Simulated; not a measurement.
The numbers below are computed, except where a source is named.
Task: Ionisation of the berkelium ion Bk+, [Rn] 5f9 7s1, to Bk2+, [Rn] 5f9, under several functionals. Dirac Kohn-Sham, spin-unpolarised, spherical densities, finite nucleus; open shells fill j = l - 1/2 first; a radial shooting solver on a logarithmic mesh with Libxc functionals. Known Delta-SCF values: HCTH/407 12.275 eV. What does revPBE give, and what is its highest occupied eigenvalue?

Result: 12.010 eV by Delta-SCF; the 5f7/2 eigenvalue is -9.046 eV. NIST: 11.9 eV (semi-empirical).

Beside tabulated values, note that spin-unpolarised runs miss the spin-polarisation part of the exchange energy of open shells.

Run times: 14 timed runs behind this took 0.25 to 0.28 s of wall time each (median 0.26 s), on one thread (processor not recorded).
